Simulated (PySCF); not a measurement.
## A series of tetrahedral complexes of Different ions with CN ligands

All values are computed with PySCF: state-averaged CASSCF of the d shell with SC-NEVPT2, spin-free X2C, triple-zeta basis on the metal and double-zeta on the ligands, mean-field spin-orbit coupling; model geometries with bond lengths from ionic radii.

```tsv
complex	point group	M–L / Å	L–M–L / °	solvent
V(CN)4	Td	1.86	109	none
[V(CN)4]-	Td	1.92	109	water
[Fe(CN)4]2-	Td	1.89	109	water
[Mn(CN)4]2-	Td	1.95	109	water
[Ti(CN)4]-	Td	1.95	109	water
```

For V(CN)4 the d shell alone is too small an active space: its values show what this model gives and aren't sound predictions.

What are the ground states and moments?


```
    complex  shell  ground state (NEVPT2)  total orbital splitting (CASSCF fit) / cm⁻¹  μeff(300 K) / μB
     V(CN)4     d1                     2E                                        15400              1.73
  [V(CN)4]-     d2                    3A2                                        10986              2.82
[Fe(CN)4]2-     d6                     5E                                         7106              5.03
[Mn(CN)4]2-     d5                    6A1                                         6780              5.92
 [Ti(CN)4]-     d1                     2E                                        11107              1.75
```

In [V(CN)4]-, [Ti(CN)4]- the metal orbitals mix much with the ligands', for which an active space of the metal shell alone is small.

The tetrahedral shape is imposed. Real complexes may take another, with another ground state.

Time and hardware: 5 timed runs behind this (inputs of 9 atoms) took 11 to 41 s of wall time each (median 15 s), on one thread of Arm Neoverse V1 or Intel Xeon Platinum 8259CL. The hosts were shared with other jobs, which can slow a run.
